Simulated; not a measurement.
Reactions of `NC(O)=N[SiH3]`.

Isolated molecules relaxed with PBE0-D4/def2-TZVP; ΔE leaves out vibrations. CCSD(T)/CBS adds triple-zeta CCSD(T) − MP2 to the extrapolated MP2 energy (def2 sets, frozen cores). Double bonds are as drawn, so ΔE can hold a change between cis and trans. Functionals use def2-TZVPP. def2 core potentials past Kr. For Ga, Ge, Mg, Sn outer-core shells are correlated without core-valence functions, which leaves a few kJ/mol of doubt a bond. Scalar relativity is left out up to krypton. One conformer a species, not always the lowest.

| reaction | PBE0-D4 (eV) | MP2/CBS(def2) (eV) | HF/CBS(def2) (eV) | B2PLYP (eV) | CCSD(T)/CBS(def2) (eV) |
| --- | --- | --- | --- | --- | --- |
| `N/C(O)=N\[SiH3]` + `[OH][Mg][O][SiH3]` → `[SiH3][O][Mg][O][SiH3]` + `N=C(N)O` | -0.48 | -0.57 | -0.72 | -0.58 | -0.61 |
| `N/C(O)=N\[SiH3]` + `[NH2][Sn][OH]` → `[NH2][Sn][O][SiH3]` + `N=C(N)O` | -0.38 | -0.44 | -0.57 | -0.45 | -0.47 |
| `N/C(O)=N\[SiH3]` + `[OH][Ge][F]` → `[F][Ge][O][SiH3]` + `N=C(N)O` | -0.22 | -0.29 | -0.44 | -0.32 | -0.32 |
| `N/C(O)=N\[SiH3]` + `O[SiH2]F` → `F[SiH2]O[SiH3]` + `N=C(N)O` | -0.29 | -0.36 | -0.55 | -0.39 | -0.39 |
| `N/C(O)=N\[SiH3]` + `C[O][Ga]([OH])[SH]` → `C[O][Ga]([SH])[O][SiH3]` + `N=C(N)O` | -0.27 | -0.31 | -0.49 | -0.34 | -0.35 |
| `N/C(O)=N\[SiH3]` + `O[SiH](S)Cl` → `[SiH3]O[SiH](S)Cl` + `N=C(N)O` | -0.29 | -0.36 | -0.50 | -0.37 | -0.39 |

Largest T1 diagnostic: 0.017, for `[NH2][Sn][OH]`.

Wall-clock times of runs on species here (4 to 13 atoms): PBE0-D4/def2-TZVPP single point (14 runs), 0.65 to 6 s each on 2 to 4 threads, plus one NVIDIA H100 GPU for one of the runs; PBE0-D4/def2-TZVP vibrational analysis (10 runs), 16 s to 2.1 min each on 2 to 4 threads. They ran on various AMD EPYC and Arm Neoverse processors (where recorded). Some hosts and some GPUs were shared, so the times are rough. The program was a development build.
